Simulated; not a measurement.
Results of a calculation; reference values are marked as such.
Species: the protactinium ion Pa3+. Configuration: [Hg] 5f2 6p5 7p1 (not the ground configuration).

Code: a radial shooting solver on a logarithmic mesh with Libxc functionals. Model: scalar-relativistic Kohn-Sham, PBE, spin-polarised, spherical densities, finite nucleus; open shells are filled with parallel spins first (spin-orbit coupling, left out, can overturn this in heavy ions); Fermi nuclear charge, rms radius 5.6995 fm.

Energy parts (hartree):
| part | energy |
|---|---|
| total | -27188.2285 |
| kinetic | 31792.7780 |
| electron-nucleus | -68573.2438 |
| Hartree | 10053.8828 |
| exchange-correlation | -461.6456 |

Orbitals (lengths in bohr, moments of r in powers of bohr; <r^-3> diverges for s and p1/2):
orbital,occ.,eigenvalue (hartree),<r^-3>
1s up,1,-4149.621,-
1s down,1,-4149.620,-
2s up,1,-773.5699,-
2s down,1,-773.5690,-
2p up,3,-645.6813,45340
2p down,3,-645.6799,45340
3s up,1,-195.3428,-
3s down,1,-195.3356,-
3p up,3,-159.7165,10950
3p down,3,-159.7089,10950
3d up,5,-128.1723,1229
3d down,5,-128.1662,1229
4s up,1,-50.16982,-
4s down,1,-50.16390,-
4p up,3,-38.51889,2860
4p down,3,-38.51360,2860
4d up,5,-26.57852,291.9
4d down,5,-26.57278,291.9
4f up,7,-13.85779,64.74
4f down,7,-13.84968,64.75
5s up,1,-11.85096,-
5s down,1,-11.82527,-
5p up,3,-8.27926,663.1
5p down,3,-8.24578,665.9
5d up,5,-4.46790,54.51
5d down,5,-4.42236,54.97
5f up,2,-1.10325,5.264
5f down,0,-1.03694,5.342
6s up,1,-2.70850,-
6s down,1,-2.63224,-
6p up,3,-1.81895,116.9
6p down,2,-1.74615,115.3
6d up,0,-0.94485,6.714
6d down,0,-0.88858,6.386
7s up,0,-0.89193,-
7s down,0,-0.84544,-
7p up,1,-0.67105,24.14

The highest occupied level is 7p up at -18.260 eV. The configuration is held as typed, so some empty levels lie below it. Spin moment in Bohr magnetons: 4. Summed over all electrons, <r^2> = 64.35 bohr^2, which gives a Langevin (diamagnetic) susceptibility term of -51 x 10^-6 cm^3/mol.

The run behind this needed 0.55 s (wall time) on one thread (processor not recorded).
